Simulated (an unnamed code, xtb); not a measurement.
**C2H7AlB: where a starting geometry ends**

The starting geometry of this gas-phase doublet was built from a drawn formula by distance geometry and a force field; its bonds are those of `C[B][CH2][AlH2]`.

```xyz
11

C    -0.3493   -3.3450   -0.1486
C    -0.1489   -0.6904    0.5958
Al   -1.2236    0.7400    1.4957
B    -0.9702   -2.0163    0.4730
H    -0.0487   -3.0832   -1.2341
H     0.5204   -3.5734    0.3484
H    -1.0996   -4.1295   -0.1896
H     0.7391   -0.8580    1.2334
H     0.1722   -0.3319   -0.4055
H    -1.8721    0.4870    2.9230
H    -1.5692    2.1255    0.7435
```

Question: Predict what becomes of its bonds when it is optimised with r2SCAN-D4/def2-SVP.

Answer: A new bond forms, giving a structure given below by its coordinates. Contacts that close: Al3–B4 (2.95 → 2.26 Å).

The energy falls by 0.93 eV over 23 steps:

| step | E − E(last) (eV) |
| --- | --- |
| 1 | 0.933 |
| 3 | 0.534 |
| 6 | 0.201 |
| 8 | 0.088 |
| 11 | 0.008 |
| 13 | 0.005 |
| 16 | 0.002 |
| 18 | 0.001 |
| 21 | 0.000 |
| 23 | 0.000 |

Final geometry (Å):

```xyz
11

C    -0.5881   -3.0819   -0.0080
C     0.4992   -0.4770    0.5739
Al   -1.4169    0.1058    1.1715
B    -0.3584   -1.5548    0.0605
H    -0.8562   -3.3755   -1.0377
H     0.3121   -3.6533    0.2813
H    -1.4303   -3.3991    0.6296
H     1.3821   -0.6999    1.1967
H     0.5869    0.4767    0.0302
H    -2.1791   -0.5141    2.4252
H    -1.8013    1.4977    0.5118
```

From the same start GFN2-xTB reaches the same bonding as this run.

No frequencies were run, so the end isn't proven a minimum. Open shells are spin-unrestricted. Run with the unnamed code, 100 s on 2 threads of Intel(R) Xeon(R) Platinum 8488C (Sapphire Rapids) (shared host).
